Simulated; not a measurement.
A made-up structure of C2H6BN, closed shell:

B1  (0.299, -0.828, 1.065)
C2  (0.238, -0.015, -0.182)
C3  (-0.857, 1.027, -0.528)
N4  (1.029, -0.292, -1.152)
H5  (-0.576, 1.985, -0.885)
H6  (-1.879, 0.745, -0.514)
H7  (-0.713, -1.339, 1.259)
H8  (1.127, -1.622, 0.987)
H9  (0.507, -0.152, 1.971)
H10  (0.923, 0.372, -1.927)
(Å)

It is relaxed with PBE-D4/def2-SVP and then PBE0-D4/def2-TZVP. Atoms count as bonded within 1.22 times the sum of their covalent radii (H–H: 0.88 Å). The end point is not checked to be a true minimum.

Task: Does its bonding change? (A judgement: the text doesn't fix the answer.)

Result: The calculation gives: Yes. Formed: C3–N4; broken: none.

Where it ends: The first stage lowers the energy by 2.79 eV in 18 steps. It ends as C₂H₆BN ([BH3][C]1[CH2][NH]1):
B1  (0.329, -0.976, 1.160)
C2  (0.004, -0.183, -0.105)
C3  (-0.763, 0.931, -0.754)
N4  (0.393, 0.228, -1.253)
H5  (-0.625, 1.932, -0.352)
H6  (-1.706, 0.732, -1.251)
H7  (-0.674, -1.345, 1.724)
H8  (1.226, -1.768, 1.007)
H9  (0.710, 0.040, 1.763)
H10  (1.206, 0.290, -1.846)
(Å)

Labels in which every atom is bracketed show which atoms are joined, not bond orders.

For scale, one of the runs: PBE0-D4/def2-TZVP relaxation, 160 basis functions, launched by `dft run in.yaml --threads 2 --pin off --events-out ev --progress --plain --max-ram 4352MiB`. The run took about 38 s on 2 CPU threads of an Arm Neoverse V2 (shared host).
